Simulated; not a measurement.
Reactions of CH5AlBF, SMILES `C[B](F)[AlH2]`.

Isolated molecules relaxed with PBE0-D4/def2-TZVP; ΔE leaves out vibrations. CBS: MP2 limit from def2 TZ/QZ plus the TZ coupled-cluster correction, frozen cores. This one scheme is used for every species. Double bonds are as drawn, so ΔE can hold a change between cis and trans. DFT in def2-TZVPP. B3LYP here is the variant with VWN-RPA as its local correlation; programs differ in this. Triplets are unrestricted, without spin–orbit coupling. For Ge, Se outer-core shells are correlated without core-valence functions, which leaves a few kJ/mol of doubt a bond. Scalar relativity is left out up to krypton. Each species was taken in one conformer, which may not be the lowest. Close contacts that the SMILES don't draw, and that count in the energies: Al···N 2.15 Å in `NC(F)[B](F)[AlH2]`.

```
                                                    reaction  PBE-D4 (kJ/mol)  B3LYP-D4 (kJ/mol)  CCSD(T)/CBS(def2) (kJ/mol)
                  `C[B](F)[AlH2]` + H₂ → `C[BH][AlH2]` + H–F              128                130                         121
     `C[B](F)[AlH2]` + `C#CSCN` → `C#CB(C)F` + `NC[S][AlH2]`             -197               -211                        -222
         `C[B](F)[AlH2]` → `F[BH][AlH2]` + `[CH2]` (triplet)              503                486                         491
           `C[B](F)[AlH2]` + `BNC` → `BN(C)B(C)F` + `[AlH3]`             -114               -129                        -133
             `C[B](F)[AlH2]` + `SBS` → `[AlH2][S]BS` + `CBF`             -140               -147                        -152
         `C[B](F)[AlH2]` + `NCF` → `NC(F)[B](F)[AlH2]` + CH₄              -31                -24                         -31
                  `C[B](F)[AlH2]` + H₂ → `F[BH][AlH2]` + CH₄               -5                -13                         -12
`C[B](F)[AlH2]` + `C/N=C/[SeH]` → `C/N=C\[Se][AlH2]` + `CBF`             -159               -165                        -171
         `C[B](F)[AlH2]` + GeH₄ → `C[B]([AlH2])[GeH3]` + H–F              136                149                         135
             `C[B](F)[AlH2]` + `C=N` → `C=NB(C)F` + `[AlH3]`             -121               -131                        -121
```

Largest T1 diagnostic: 0.014, for `SBS`.

Wall times of runs on species here (2 to 14 atoms): PBE-D4/def2-TZVPP single point (24 runs), 0.1 to 7.5 s each; PBE0-D4/def2-TZVPP single point (24 runs), 0.05 to 4.4 s each; B3LYP-D4/def2-TZVPP single point (24 runs), 0.1 to 7 s each; CCSD(T)/def2-TZVPP single point (24 runs), 0.1 s to 19 min each; PBE0-D4/def2-TZVP relaxation (24 runs), 0.15 s to 2.2 min each; PBE0-D4/def2-TZVP vibrational analysis (21 runs), 0.15 s to 4.3 min each. They ran on 2 to 4 threads of various AMD EPYC, Arm Neoverse and Intel Xeon processors (where recorded). Some hosts were shared with other jobs. The program was a development build.
